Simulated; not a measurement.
Results of a calculation; reference values are marked as such.
Pa, 91 electrons, occupied as [Rn] 5f2 6d1 7s2. Level of theory: scalar-relativistic Kohn-Sham, PBE, spin-polarised, spherical densities, finite nucleus; open shells are filled with parallel spins first (spin-orbit coupling, left out, can overturn this in heavy ions); Fermi nuclear charge, rms radius 5.6995 fm (a radial shooting solver on a logarithmic mesh with Libxc functionals).

Radial electron density D(r) = 4 pi r^2 rho(r):

```
   r/bohr * D(r) (the largest magnitude, 178, reaches the edge; | marks zero)
0.0007585 |   *
0.0008901 |     *
 0.001045 |      *
 0.001226 |       *
 0.001438 |         *
 0.001702 |            *
 0.001997 |              *
 0.002343 |                 *
  0.00275 |                    *
 0.003227 |                        *
 0.003787 |                           *
 0.004444 |                               *
 0.005215 |                                  *
  0.00612 |                                     *
 0.007182 |                                       *
 0.008428 |                                       *
  0.00989 |                                       *
   0.0117 |                                      *
  0.01373 |                                    *
  0.01611 |                                   *
  0.01891 |                                   *
  0.02219 |                                     *
  0.02604 |                                         *
  0.03056 |                                               *
  0.03586 |                                                    *
  0.04208 |                                                      *
  0.04938 |                                                     *
  0.05795 |                                                *
    0.068 |                                            *
   0.0798 |                                           *
   0.0944 |                                              *
   0.1108 |                                                   *
     0.13 |                                                   *
   0.1526 |                                            *
    0.179 |                                   *
   0.2101 |                               *
   0.2465 |                                 *
   0.2893 |                                     *
   0.3395 |                                  *
   0.3984 |                          *
   0.4676 |                 *
   0.5487 |            *
   0.6439 |           *
   0.7617 |          *
   0.8939 |       *
    1.049 |     *
    1.231 |   *
    1.445 |  *
    1.695 | *
    1.989 | *
    2.334 |*
     2.74 |*
    3.215 *
    3.773 *
    4.427 *
    5.237 *
    6.146 *
    7.212 *
    8.464 *
    9.932 *
    11.66 *
    13.68 *
```

D(r) has 4 maxima, at r = 0.00877, 0.0431, 0.120, 0.296 bohr, and minima at 0.0176, 0.0761, 0.212 bohr, inside which lie 1.84, 10.87, 30.04 electrons.

Cost: the run behind this took 0.49 s of wall time on one thread of Intel Xeon Platinum 8259CL. The host was shared with other jobs, which can slow a run.
